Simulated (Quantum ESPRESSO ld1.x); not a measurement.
Task: This ld1.x (Quantum ESPRESSO 7.5) run is given with its output. Can the result be used, and if not, why?

```
 &input
    zed=69.0,
    iswitch=1,
    rel=1,
    dft='REVPBE',
    config='[Xe] 4f12.5 6s2 6p1.5',
    verbosity='high',
    prefix='ld1',
    max_out_wfc=37,
    file_charge='ld1.rho',
 /
```

```
     Program LD1 v.7.5 starts

     Message from routine scf:
     warning: convergence not achieved
     --------------------------- All-electron run ----------------------------

     scalar relativistic calculation

     atomic number is 69.00
     dft =REVPBE   lsd =0 sic =0 latt =0  beta=0.20 tr2=1.0E-14
     Exchange-correlation= REVPBE
                           (   1   4   4   4   0   0   0)
     mesh =2105 r(mesh) =  99.27497 a.u. xmin = -8.00 dx = 0.00800
     1 Ry =  13.60569312 eV, c = 137.03599908

     n l     nl                  e(Ry)          e(Ha)          e(eV)
     1 0     1S 1( 2.00)   -4358.168432207   -2179.084216104 -59295.9022669
     2 0     2S 1( 2.00)    -735.455203965    -367.727601983 -10006.3778109
     2 1     2P 1( 6.00)    -649.278563147    -324.639281573  -8833.8848815
     3 0     3S 1( 2.00)    -165.468664124     -82.734332062  -2251.3158655
     3 1     3P 1( 6.00)    -139.379973163     -69.689986581  -1896.3611423
     4 0     4S 1( 2.00)     -32.768827557     -16.384413779   -445.8426117
     4 1     4P 1( 6.00)     -24.195372381     -12.097686191   -329.1948116
     3 2     3D 1(10.00)    -107.208914956     -53.604457478  -1458.6515969
     5 0     5S 1( 2.00)      -4.028643427      -2.014321713    -54.8124862
     5 1     5P 1( 6.00)      -2.049279219      -1.024639610    -27.8818642
     4 2     4D 1(10.00)     -12.817231874      -6.408615937   -174.3873236
     4 3     4F 1(12.50)      -0.398700252      -0.199350126     -5.4245933
     6 0     6S 1( 2.00)      -0.199062329      -0.099531164     -2.7083810
     6 1     6P 1( 1.50)       0.010562109       0.005281055      0.1437048

     final scf error:  2.7E-02 reached in 201 iterations

     Etot =  -27147.650239 Ry,  -13573.825119 Ha, -369362.598160 eV

     Ekin =   29487.293032 Ry,   14743.646516 Ha,  401195.060018 eV
     Encl =  -66699.984828 Ry,  -33349.992414 Ha, -907499.524883 eV
     Eh   =   10635.721287 Ry,    5317.860644 Ha,  144706.359979 eV
     Exc  =    -570.679730 Ry,    -285.339865 Ha,   -7764.493274 eV
```

Result: No. The cycle did not converge: in the last iteration no bound solution was found for 6p (the eigenvalue is printed as zero or positive). The species is Tm- with 70 electrons. In a local or semilocal functional the extra electron of a negative ion sees its own charge, the potential lacks the -1/r tail, and the highest level tends to rise to zero. The printed total energy is meaningless.

Timing: the calculation behind this lasted 2.8 s of wall time on one thread (processor not recorded).
